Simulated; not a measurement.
Harmonic frequencies (cm⁻¹) at PBE0-D4/def2-TZVP from the program: 53, 102, 126, 140, 307, 395, 454, 514, 601, 1137, 1216, 1507, 1722, 2984, 3062.

Each molecule was computed in one conformer, which needn't be the lowest.

(1) Which molecule is it?
A. `C=[N][Ga]([Cl])[Cl]`
B. `BOC(Cl)OC#N`
C. `CB(Cl)CF`
D. `CC1(Cl)C=C1`

## Answers

(1) A.

Wall-clock times of runs on species here: PBE0-D4/def2-TZVP vibrational analysis (4 runs), 65 s to 3.5 min each. They ran on 4 threads of various AMD EPYC, Arm Neoverse and Intel Xeon processors. Shared hosts; development build.
